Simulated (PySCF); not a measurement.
PySCF was given this input:
```python
from pyscf import gto, scf

mol = gto.Mole()
mol.atom = '''
    C    -0.15812136    0.84949158    0.00022359
    C     0.97259348    1.42818972    0.01535444
    Cl   -0.33990486   -0.95740851   -0.00651845
    H    -1.13412407    1.30084788   -0.01044600
    H     2.02567392    1.30900905    0.02779152
'''
mol.basis = 'cc-pvdz'
mol.spin = 1
mol.verbose = 4
mol.build()

mf = scf.UHF(mol)
mf.kernel()
mf.analyze()
```

Question: What does this run give for the total energy, number of basis functions, <S^2>, HOMO energy, dipole moment?

Answer: 
```yaml
total_energy: -536.314223 Ha
number_of_basis_functions: 56
"<S^2>": 0.914
HOMO energy: -10.60 eV
dipole_moment: 1.65 D
```

These values belong to the state on which the SCF converged, which isn't shown to be the lowest.
